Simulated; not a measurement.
Values are calculated unless marked as measured or tabulated.
Re2+, 73 electrons, occupied as [Xe] 4f14 5d5.

Level of theory: scalar-relativistic Kohn-Sham, PBE, spin-unpolarised, spherical densities, point nucleus (a radial shooting solver on a logarithmic mesh with Libxc functionals).

Energy parts (eV):
total: -454193.08
kinetic: 502028.05
electron-nucleus: -1123217.95
Hartree: 175975.60
exchange-correlation: -8978.78

Orbitals (lengths in bohr, moments of r in powers of bohr):
orbital	occ.	eigenvalue (eV)	<r^2>
1s	2	-71684.43	0.0004477
2s	2	-12442.26	0.006874
2p	6	-10858.97	0.005708
3s	2	-2893.396	0.04455
3p	6	-2426.618	0.04540
3d	10	-1897.891	0.03764
4s	2	-616.9831	0.2190
4p	6	-463.9077	0.2497
4d	10	-271.9522	0.2895
5s	2	-101.8698	1.206
5p	6	-63.6571	1.649
4f	14	-58.9225	0.4192
5d	5	-21.4164	3.726
6s	0	-20.0679	8.225
6p	0	-13.3914	13.04

The highest occupied level is 5d at -21.416 eV. For comparison, the ionisation energy in NIST's Atomic Spectra Database is 27 eV (theoretical). In exact Kohn-Sham theory the highest level is minus the ionisation energy, but local and semilocal functionals leave it too shallow, through self-interaction and a potential that decays too fast; potentials with the right tail come closer. The density falls to 0.001 e/bohr^3 at r = 3.72 bohr. Summed over all electrons, <r^2> = 42.42 bohr^2, which gives a Langevin (diamagnetic) susceptibility term of -33.6 x 10^-6 cm^3/mol.

Beside tabulated values, note that spin-unpolarised runs miss the spin-polarisation part of the exchange energy of open shells.

The run behind this took 0.18 s of wall time on one thread (processor not recorded).
